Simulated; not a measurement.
Species: the uranium ion U2+. Configuration: [Rn] 5f4.

Method: Dirac Kohn-Sham, Slater X-alpha with alpha = 0.667, spin-unpolarised, spherical densities, finite nucleus; open shells fill j = l - 1/2 first; Fermi nuclear charge, rms radius 5.8571 fm; computed with a radial shooting solver on a logarithmic mesh with Libxc functionals.

Energy parts (eV):
| part | energy |
|---|---|
| total | -763027.61 |
| kinetic | 932903.78 |
| electron-nucleus | -1967605.65 |
| Hartree | 284044.52 |
| exchange | -12370.25 |

Orbitals (lengths in bohr, moments of r in powers of bohr):
orbital,occ.,eigenvalue (eV),<r^2>,<r>,small-component weight
1s1/2,2,-115566.8,0.0002625,0.01367,1.27e-01
2s1/2,2,-21592.22,0.003865,0.05659,3.00e-02
2p1/2,2,-20849.94,0.002659,0.04578,3.02e-02
2p3/2,4,-17027.22,0.003823,0.05600,2.55e-02
3s1/2,2,-5454.787,0.02500,0.1473,1.03e-02
3p1/2,2,-5111.114,0.02243,0.1383,1.03e-02
3p3/2,4,-4230.569,0.02855,0.1567,8.89e-03
3d3/2,4,-3675.268,0.02142,0.1351,8.78e-03
3d5/2,6,-3496.391,0.02305,0.1405,8.44e-03
4s1/2,2,-1393.442,0.1160,0.3204,3.73e-03
4p1/2,2,-1237.606,0.1156,0.3185,3.64e-03
4p3/2,4,-1007.828,0.1433,0.3552,3.10e-03
4d3/2,4,-756.5846,0.1427,0.3519,2.90e-03
4d5/2,6,-714.2992,0.1515,0.3629,2.77e-03
4f5/2,6,-383.7947,0.1454,0.3522,2.43e-03
4f7/2,8,-372.7812,0.1498,0.3576,2.38e-03
5s1/2,2,-315.0275,0.4994,0.6682,1.20e-03
5p1/2,2,-254.2695,0.5427,0.6950,1.11e-03
5p3/2,4,-199.7042,0.6749,0.7752,9.24e-04
5d3/2,4,-110.3912,0.8632,0.8713,7.29e-04
5d5/2,6,-102.3533,0.9217,0.9003,6.88e-04
6s1/2,2,-56.3878,2.484,1.490,2.84e-04
6p1/2,2,-39.1585,3.153,1.674,2.23e-04
6p3/2,4,-30.6254,4.151,1.920,1.69e-04
5f5/2,4,-12.2650,3.046,1.551,2.72e-04
5f7/2,0,-11.5115,3.300,1.610,2.56e-04

The highest occupied level is 5f5/2 at -12.265 eV. For comparison, the ionisation energy in NIST's Atomic Spectra Database is 19.8 eV (measured). In exact Kohn-Sham theory the highest level is minus the ionisation energy, but local and semilocal functionals leave it too shallow, through self-interaction and a potential that decays too fast; potentials with the right tail come closer. Summed over all electrons, <r^2> = 58.87 bohr^2, which gives a Langevin (diamagnetic) susceptibility term of -46.6 x 10^-6 cm^3/mol. The density falls to 0.001 e/bohr^3 at r = 3.88 bohr.

Beside tabulated values, note that spin-unpolarised runs miss the spin-polarisation part of the exchange energy of open shells.

The run behind this took 0.41 s of wall time on one thread (processor not recorded).
